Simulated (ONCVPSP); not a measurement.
**How hard is this Pa (Z = 91) ONCV potential?**

```
Element                 : Pa (Z = 91)
Generator               : ONCVPSP 4.0.1
Type                    : optimised norm-conserving Vanderbilt (ONCV)
Functional              : LDA (Perdew-Zunger)
Relativity              : fully relativistic
Frozen core             : [Xe] 4f14 5d10
Valence charge          : 13
Reference configuration : 5f2 6s2 6p6 6d1 7s2
Partial waves           : 6s+7s: rc 2.50 bohr, ncon 4, nbas 8, qcut 5.8 1/bohr, 2 projectors; 6p: rc 2.10 bohr, ncon 3, nbas 7, qcut 3.2 1/bohr, 2 projectors, debl 1.9 Ha; 6d: rc 3.55 bohr, ncon 4, nbas 8, qcut 4.3 1/bohr, 1 projector; 5f: rc 2.10 bohr, ncon 4, nbas 9, qcut 9.5 1/bohr, 1 projector
Local potential         : polynomial inside 1.90 bohr (lpopt 5, dvloc0 0 Ha)
Core correction         : Teter function, fcfact 2, rcfact 1.15
```

Open shells are filled in proportion to 2j + 1.

**Question.** For each optimised wave give the share of its norm inside rc, the residual kinetic energy above qcut (Ha) and the cutoffs (Ha) for errors of 10, 1, 0.1 and 0.01 mHa per electron.

**Answer.**

| wave | norm inside rc | residual KE | 10 mHa | 1 mHa | 0.1 mHa | 0.01 mHa |
| --- | --- | --- | --- | --- | --- | --- |
| 6s | 0.965 | 6.1e-08 | 7.6 | 10.2 | 12.2 | 13.8 |
| 7s | 0.091 | 1.2e-07 | 6.3 | 9.6 | 12.0 | 13.8 |
| 6p j=3/2 | 0.643 | 3.7e-03 | 3.1 | 22.7 | 48.1 | 95.0 |
| p projector 2 j=3/2 | 0.087 | 5.4e-03 | 4.0 | 11.7 | 31.6 | 44.7 |
| 6p j=1/2 | 0.788 | 1.3e-03 | 4.0 | 5.9 | 35.1 | 68.2 |
| p projector 2 j=1/2 | 0.088 | 2.7e-03 | 4.3 | 9.3 | 38.7 | 50.8 |
| 6d j=5/2 | 0.619 | 5.4e-09 | 3.1 | 4.5 | 5.6 | 6.6 |
| 6d j=3/2 | 0.675 | 1.8e-08 | 3.4 | 4.8 | 6.1 | 7.0 |
| 5f j=7/2 | 0.774 | 2.9e-07 | 25.2 | 30.3 | 34.5 | 37.9 |
| 5f j=5/2 | 0.798 | 9.5e-08 | 25.6 | 30.8 | 35.0 | 38.3 |

The occupied waves need 31 Ha and 48 Ha for 1 and 0.1 mHa. Note: no bound ghost flagged; GHOST(+) flagged for s at 72.0 eV, p3/2 at 120.0 eV. 1 of 4 tests not solved or not reliable.

Cost: the ONCVPSP run behind this needed 9.5 s of wall time on one thread (processor not recorded).
